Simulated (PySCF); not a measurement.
F2Sc (SMILES [F][Sc+][F]), charge +1, singlet, geometry from GFN2-xTB (such geometries of metal compounds can be far from the true shape) (the multiplicity is a formal guess).

Here is a job for PySCF.
```python
from pyscf import gto, scf, dft

mol = gto.Mole()
mol.atom = '''
    Sc    0.28637598    0.13181402    0.09608983
    F    -0.53787985    1.05786481   -1.16690985
    F    -0.13033078   -1.36543086    0.94270025
'''
mol.basis = '6-31g**'
mol.charge = 1
mol.verbose = 4
mol.build()

mf = dft.RKS(mol)
mf.xc = 'revpbe'
mf = mf.density_fit(auxbasis='def2-universal-jkfit')
mf.kernel()
```

Problem. What does this run give for the HOMO-LUMO gap, HOMO energy, Mulliken (on the basis functions themselves) charges in atom order, total energy?

Solution. 
```yaml
HOMO-LUMO gap: 5.06 eV
HOMO energy: -15.00 eV
Mulliken (on the basis functions themselves) charges in atom order: Sc1 1.69, F2 -0.34, F3 -0.34
total_energy: -960.050586 Ha
```
